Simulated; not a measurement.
Values are calculated unless marked as measured or tabulated.
Species: U91+. Configuration: 1s1 (the NIST ground configuration).

Level of theory: Dirac Kohn-Sham, exchange-only PBE, spin-unpolarised, spherical densities, finite nucleus; Fermi nuclear charge, rms radius 5.8571 fm (a radial shooting solver on a logarithmic mesh with Libxc functionals).

Energy parts (eV):
total: -131925.39
kinetic: 176691.89
electron-nucleus: -308773.03
Hartree: 965.51
exchange: -809.76

Orbitals (lengths in bohr, moments of r in powers of bohr; r(90%) holds 90 % of the orbital's charge):
orbital  occ.  eigenvalue (eV)      <r>  <1/r>      <r^2>  r(90%)
1s1/2       1        -131166.2  0.01353  123.4  0.0002568  0.0250

The highest occupied level is 1s1/2 at -131166 eV. The electron density at the nucleus is 2.491e+06 e/bohr^3. For comparison, the ionisation energy in NIST's Atomic Spectra Database is 131816.2 eV (theoretical). In exact Kohn-Sham theory the highest level is minus the ionisation energy; the functional's error, spin-orbit coupling or QED terms that a run lacks, the filling of open shells and the uncertainty of a tabulated value can all part the two.

Beside tabulated values, note that spin-unpolarised runs miss the spin-polarisation part of the exchange energy of open shells.

Time and hardware: the run behind this took 0.01 s of wall time on one thread (processor not recorded).
